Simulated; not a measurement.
A set of 12 reactions (group exchange), with CCSD(T)/CBS values in kJ/mol:

```json
{"reaction": "`C[S][AlH][O][InH2]` + `CBCl` → `C[B](Cl)[InH2]` + `C[S][AlH][OH]`", "ΔE": "72.3"}
{"reaction": "`FC#[C][AlH2]` + `[F][GeH3]` → `[F][GeH2][AlH2]` + `C#CF`", "ΔE": "53.9"}
{"reaction": "`NCB(O)[SeH]` + `[CH3][Zn][F]` → `[F][Zn][CH2][SeH]` + `NCBO`", "ΔE": "98.1"}
{"reaction": "`C[Si]1(N)C[SiH2]1` + `C=NC=N` → `N[SiH]1C[SiH2]1` + `C=NC(C)=N`", "ΔE": "13.6"}
{"reaction": "`[F][Al]([F])[O]CC(F)(F)F` + CH₄ → `CC[O][Al]([F])[F]` + `FC(F)F`", "ΔE": "39.8"}
{"reaction": "`C#[C][Ti]([F])([F])[F]` + `CCCCl` → `C#[C][Ti]([F])([F])[Cl]` + `CCCF`", "ΔE": "39.9"}
{"reaction": "`NC(F)CO` + SiH₄ → `OCC(F)[SiH3]` + NH₃", "ΔE": "-2.2"}
{"reaction": "`OC/C=C/Cl` + SiH₄ → `[SiH3]C/C=C/Cl` + H₂O", "ΔE": "-85.1"}
{"reaction": "`[SiH3][SnH]([Cl])[Cl]` + `C=C(O)OC` → `[OH][SnH]([Cl])[Cl]` + `C=C([SiH3])OC`", "ΔE": "-28.4"}
{"reaction": "`[CH3][Al]([OH])[Br]` + SiH₄ → `[CH3][Al]([SiH3])[Br]` + H₂O", "ΔE": "134.8"}
{"reaction": "`C[O][Sn]([OH])([F])[Cl]` + CH₄ → `[CH3][Sn]([OH])([F])[Cl]` + CH₃OH", "ΔE": "16.3"}
{"reaction": "`N[CH](F)[GeH3]` + SiH₄ → `N[CH]([SiH3])[GeH3]` + H–F", "ΔE": "-52.0"}
```

Gas-phase electronic energies from the program, PBE0-D4/def2-TZVP geometries. CCSD(T)/CBS adds triple-zeta CCSD(T) − MP2 to the extrapolated MP2 energy (def2 sets, frozen cores). This one scheme is used for every species. Double bonds are as drawn, so ΔE can hold a change between cis and trans. Functionals use def2-TZVPP. B3LYP here is the variant with VWN-RPA as its local correlation; programs differ in this. def2 core potentials past Kr. For Br, Ge, In, Se, Sn, Ti outer-core shells are correlated without core-valence functions, which leaves a few kJ/mol of doubt a bond. Scalar relativity is left out up to krypton. One conformer a species, not always the lowest. Close contacts that the SMILES don't draw, and that count in the energies: H···Si 1.65 Å in `C[Si]1(N)C[SiH2]1`; F···Al 2.03 Å in `[F][Al]([F])[O]CC(F)(F)F`.

**Question.** Give the mean, mean absolute and largest difference (level minus CCSD(T)/CBS, kJ/mol) for: B3LYP-D4, ωB97M-V, B2PLYP, r2SCAN, PBE0, MP2/def2-TZVPP, CCSD/def2-TZVPP, CCSD(T)/def2-TZVPP, HF/def2-QZVPP, MP2/def2-QZVPP, SCS-MP2/def2-QZVPP, HF/CBS(def2), MP2/CBS(def2), CCSD/CBS(def2). (Estimate.)

**Answer.** The calculation gave: 
```csv
level,mean,mean absolute,largest
B3LYP-D4,3.7,5.6,21.8
ωB97M-V,4.6,6.2,16.6
B2PLYP,4.2,6.5,21.6
r2SCAN,5.7,7.6,24.2
PBE0,0.9,9.4,25.4
MP2/def2-TZVPP,0.8,4.4,12.3
CCSD/def2-TZVPP,2.4,4.1,9.4
CCSD(T)/def2-TZVPP,2.2,2.9,7.2
HF/def2-QZVPP,7.9,14.5,34.8
MP2/def2-QZVPP,-0.4,4.8,10.5
SCS-MP2/def2-QZVPP,1.4,5.3,13.4
HF/CBS(def2),7.9,14.5,34.7
MP2/CBS(def2),-1.3,5.2,-12.6
CCSD/CBS(def2),0.2,1.8,-3.1
```

The largest T1 diagnostic in the set is 0.023, for `C#[C][Ti]([F])([F])[Cl]` (customary mark 0.02).

CCSD(T)/CBS is a level of theory with its own doubt, and the functionals carry their triple-zeta basis error, so these figures describe this set and don't rank the functionals.

Wall-clock times of runs on species here (2 to 14 atoms): PBE0-D4/def2-TZVPP single point (43 runs), 0.15 to 13 s each on 2 to 4 threads, plus one NVIDIA H100 GPU for 2 of the runs; B97M-V/def2-TZVPP single point (32 runs), 0.45 to 15 s each on 2 to 4 threads, plus one NVIDIA H100 GPU for one of the runs; wB97M-V/def2-TZVPP single point (43 runs), 0.55 to 20 s each on 2 to 4 threads, plus one NVIDIA H100 GPU for 2 of the runs; MP2/def2-QZVPP single point (30 runs), 4.8 to 42 s each on 2 to 4 threads, plus one NVIDIA H100 GPU for 2 of the runs; PBE0-D4/def2-TZVP relaxation (43 runs), 0.76 s to 3.1 min each on 2 to 4 threads, plus one NVIDIA H100 GPU for 3 of the runs; PBE0-D4/def2-TZVP vibrational analysis (30 runs), 0.8 s to 5.2 min each on 2 to 4 threads, plus one NVIDIA H100 GPU for one of the runs. They ran on various AMD EPYC, Arm Neoverse and Intel Xeon processors (where recorded). Some hosts and some GPUs were shared, so the times are rough. The program was a development build.
